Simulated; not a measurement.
All-electron atom: Og in [Rn] 5f14 6d10 7s2 7p6 (a chosen configuration; the ground configuration is not known).

Method: scalar-relativistic Kohn-Sham, r2SCAN, spin-polarised, spherical densities, finite nucleus; meta-GGA in the generalised Kohn-Sham scheme; Fermi nuclear charge, rms radius 6.14 fm (estimated from 0.836 A^(1/3) + 0.57 fm); computed with a radial shooting solver on a logarithmic mesh with Libxc functionals.

Energy parts (eV):
part                       energy
total                 -1473888.95
kinetic                2057049.09
electron-nucleus      -4022760.81
Hartree                 512361.13
exchange-correlation    -20538.36

Orbitals (lengths in bohr, moments of r in powers of bohr; r(max) is where P^2 peaks):
orbital,occ.,eigenvalue (eV),r(max)
1s,2,-222909.1,0.004485
2s,2,-46723.49,0.03067
2p,6,-33601.51,0.02959
3s,2,-12722.22,0.08994
3p,6,-9242.619,0.1005
3d,10,-7363.507,0.08396
4s,2,-3758.628,0.2001
4p,6,-2634.451,0.2288
4d,10,-1918.807,0.2322
4f,14,-1286.031,0.1951
5s,2,-1041.546,0.3972
5p,6,-664.8172,0.4620
5d,10,-397.8129,0.5060
5f,14,-157.0759,0.5449
6s,2,-224.4161,0.7689
6p,6,-114.2573,0.9359
6d,10,-37.0301,1.146
7s,2,-28.5837,1.621
7p,6,-7.4015,2.263

The highest occupied level is 7p at -7.402 eV. The electron density at the nucleus is 7.182e+07 e/bohr^3 (large components only). Summed over all electrons, <r^2> = 97.27 bohr^2, which gives a Langevin (diamagnetic) susceptibility term of -77 x 10^-6 cm^3/mol. The density falls to 0.001 e/bohr^3 at r = 4.76 bohr.

Timing: the run behind this took 0.43 s (wall time) on one thread (processor not recorded).
